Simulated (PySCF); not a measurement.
## Bonding in [Ru(CO)6]2+

Compound: [Ru(CO)6]2+, C6O6Ru (charge +2 and singlet state).
Geometry (PBE0-D3(BJ)/def2-SVP, Å), atoms numbered from 1 in this order:
```xyz
13
C6O6Ru angstrom
Ru     0.0032   -0.0035    0.0017
C     -0.0185   -0.0165    2.0190
O     -0.0315   -0.0232    3.1371
C      0.0230    0.0085   -2.0152
O      0.0298    0.0148   -3.1334
C      2.0208   -0.0003    0.0221
O      3.1390    0.0011    0.0332
C     -2.0135   -0.0069   -0.0179
O     -3.1317   -0.0090   -0.0272
C      0.0001    2.0131    0.0114
O     -0.0017    3.1314    0.0167
C      0.0059   -2.0217   -0.0094
O      0.0057   -3.1399   -0.0158
```

Bond orders from the PBE0/pcSseg-1 (def2-TZVP on Ru) density (PySCF). No counter-ion or solvent screens the charge of this multiply charged ion. Atoms past krypton carry effective core potentials; spin–orbit coupling is left out.

(1) Give the Mayer order of every bond, beside its length.

(2) Sum the orders of all bonds at each heavy atom with more than one neighbour.

Answers

(1) 
```csv
bond,length (Å),Mayer order
Ru1–C2,2.017,0.862
Ru1–C4,2.017,0.862
Ru1–C6,2.018,0.861
Ru1–C8,2.017,0.862
Ru1–C10,2.017,0.862
Ru1–C12,2.018,0.861
C2–O3,1.118,2.496
C4–O5,1.118,2.496
C6–O7,1.118,2.496
C8–O9,1.118,2.496
C10–O11,1.118,2.495
C12–O13,1.118,2.496
```

(2) Ru1 5.170, C2 3.358, C4 3.358, C6 3.357, C8 3.358, C10 3.357, C12 3.357. Orders between atoms that aren't bonded are not in these sums.

For a closed shell the Mayer order of atoms A and B is Σ (PS)μν (PS)νμ over the basis functions μ on A and ν on B, with P the density and S the overlap matrix.

Cost: the PBE0/pcSseg-1 Ru:def2-TZVP NMR shielding run behind this (13 atoms in its input) needed 2.9 min on one thread of AMD EPYC, with a peak memory of 1.4 GiB. The host was shared, so the time is rough.
